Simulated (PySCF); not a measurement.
## A survey of 33S NMR shifts

- geometry from GFN2-xTB
- NMR shieldings at PBE0/pcSseg-1/GIAO
- code: PySCF 2.14
- rapidly exchanging positions averaged, one computed conformer, no relativistic terms, no solvent model

Shieldings were converted by a linear fit to measured shifts: 33S: δ = 158.28 − 0.937σ (rms 33.3 ppm, 20 shifts vs sulfate, solution or neat liquid). A few per cent of atoms miss by over 2 rms, more outside the fitted compound classes.

Q: Give the 33S shifts of `CS[SiH2]OC(C)(C)CO`, `CN[Si@@](C#N)([SiH2]C#N)SC`, `FC1(F)[C@@H]2CC(=S)[C@H]1C2`.

A: 
```csv
compound,environment,δ (ppm)
CS[SiH2]OC(C)(C)CO,"sulfur bonded to C, Si",-494
CN[Si@@](C#N)([SiH2]C#N)SC,"sulfur bonded to C, Si",-436
FC1(F)[C@@H]2CC(=S)[C@H]1C2,thione sulfur,542
```

Q: Match the shifts 573, -24, -463 ppm to `CS[Si@H](O[SiH3])O[SiH2]P`, `FC(F)[C@@H]1C=CC(=S)C1`, `C=CS(=O)(=O)OC`.

A: 573: FC(F)[C@@H]1C=CC(=S)C1 (thione sulfur); -24: C=CS(=O)(=O)OC (sulfonyl sulfur); -463: CS[Si@H](O[SiH3])O[SiH2]P (sulfur bonded to C, Si).

Run times: 6 timed runs behind this (PBE0/pcSseg-1 NMR shielding; inputs of 13 to 23 atoms) needed 17 s to 1.7 min of wall time each (median 57 s), on one thread of various Arm Neoverse and Intel Xeon processors (where recorded). Some hosts were shared, so the times are rough.
